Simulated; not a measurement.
Reactions of CH6AlNO2, SMILES `N[CH2][Al]([OH])[OH]`.

Computed with an electronic-structure code on PBE0-D4/def2-TZVP structures; ΔE is electronic, products minus reactants. CCSD(T)/CBS is the MP2 limit (def2-TZVPP, def2-QZVPP) plus CCSD(T) − MP2 in def2-TZVPP, frozen cores. This one scheme is used for every species, atoms too. DFT in def2-TZVPP. No spin–orbit coupling; open shells (•) take unrestricted orbitals. Spin–orbit coupling would lower the free atoms: a little for Al, C, O. For Se outer-core shells are correlated without core-valence functions, so the limit isn't a true one: a few kJ/mol of doubt a bond, and 10 to 20 or more in all where bonds break to atoms. Scalar relativity is left out up to krypton. Each species was taken in one conformer, which may not be the lowest.

| reaction | ωB97X-V (kJ/mol) | B2PLYP (kJ/mol) |
| --- | --- | --- |
| `N[CH2][Al]([OH])[OH]` + H₂ → `[CH3][Al]([OH])[OH]` + NH₃ | -125 | -132 |
| `N[CH2][Al]([OH])[OH]` + `CCO[SiH3]` → `[OH][Al]([OH])[SiH3]` + `CCOCN` | 90 | 99 |
| `N[CH2][Al]([OH])[OH]` + H–F → `[OH][Al]([OH])[F]` + CH₃NH₂ | -200 | -208 |
| `N[CH2][Al]([OH])[OH]` + `CC(C)S` → `C[CH](C)[Al]([OH])[OH]` + `NCS` | 8 | 8 |
| `N[CH2][Al]([OH])[OH]` → Al• + C• + 6 H• + N• + 2 O• | 4106 | 4059 |
| `N[CH2][Al]([OH])[OH]` + `[SiH3]CS` → `NCC([SiH3])S` + `[OH][AlH][OH]` | 2 | 8 |
| `N[CH2][Al]([OH])[OH]` + H₂Se → `[OH][Al]([OH])[SeH]` + CH₃NH₂ | -131 | -134 |

(1) Give the CCSD(T)/CBS values in the same order. (An estimate is asked.)

Largest T1 diagnostic: 0.018, for Al•.

## Answers

(1) The calculation gave: -129, 99, -199, 9, 4119, 3, -136 kJ/mol.

Wall times of runs on species here (2 to 15 atoms): PBE0-D4/def2-TZVPP single point (18 runs), 0.05 to 14 s each on 2 to 4 threads, plus one NVIDIA H100 GPU for one of the runs; PBE0-D4/def2-TZVP vibrational analysis (15 runs), 0.15 s to 4.2 min each on 2 to 4 threads. They ran on various AMD EPYC, Arm Neoverse and Intel Xeon processors (where recorded). Some hosts and some GPUs were shared, and the program was a development build.
